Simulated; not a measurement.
Reaction (cleavage of the Si–Zn bond): `[CH3][Zn][SiH2]Cl` + `[NH2][GeH3]` → `Cl[SiH2][NH][GeH3]` + `[CH3][ZnH]`

Computed with an electronic-structure code on PBE0-D4/def2-TZVP structures; ΔE is electronic, products minus reactants. CCSD(T)/CBS adds triple-zeta CCSD(T) − MP2 to the extrapolated MP2 energy (def2 sets, frozen cores). Functionals use def2-TZVPP. B3LYP here is the variant with VWN-RPA as its local correlation; programs differ in this. For Ge outer-core shells are correlated without core-valence functions, which leaves a few kJ/mol of doubt a bond. Scalar relativity is left out up to krypton. One conformer a species, not always the lowest.

```tsv
species	B3LYP-D4 energy (Eh)
`[CH3][Zn][SiH2]Cl`	-2570.38977
`[NH2][GeH3]`	-2134.84419
`Cl[SiH2][NH][GeH3]`	-2885.28889
`[CH3][ZnH]`	-1819.96611
```

(1) Work out ΔE.

Largest T1 diagnostic among the species: 0.014.

Results:

(1) ΔE = (-2885.28889) + (-1819.96611) − (-2570.38977) − (-2134.84419) = -0.02104 Eh = -55.2 kJ/mol. CCSD(T)/CBS gives -55.1 kJ/mol.

From BLYP to BHLYP (50 % exact exchange), in def2-TZVPP and without D4, ΔE moves by −14.3 kJ/mol. The D4 term adds −8.1 kJ/mol with B3LYP and −4.4 kJ/mol with PBE0; it sums over pairs of atoms, weighted by their polarisabilities, and B3LYP, whose exchange is more repulsive, gets the larger term. At CCSD(T), def2-SVP lies +4.2 kJ/mol from the extrapolated value and def2-TZVPP −4.4 kJ/mol.

Wall-clock times of runs on species here (6 to 10 atoms): PBE0-D4/def2-TZVPP single point (4 runs), 1 to 3.7 s each; B3LYP-D4/def2-TZVPP single point (4 runs), 1.4 to 5.5 s each; PBE0-D4/def2-TZVP relaxation (4 runs), 3.7 to 34 s each; CCSD(T)/def2-TZVPP single point (2 runs), 19 s to 2.8 min each. They ran on 2 to 4 threads of various AMD EPYC and Arm Neoverse processors (where recorded). Some hosts were shared with other jobs. The program was a development build.
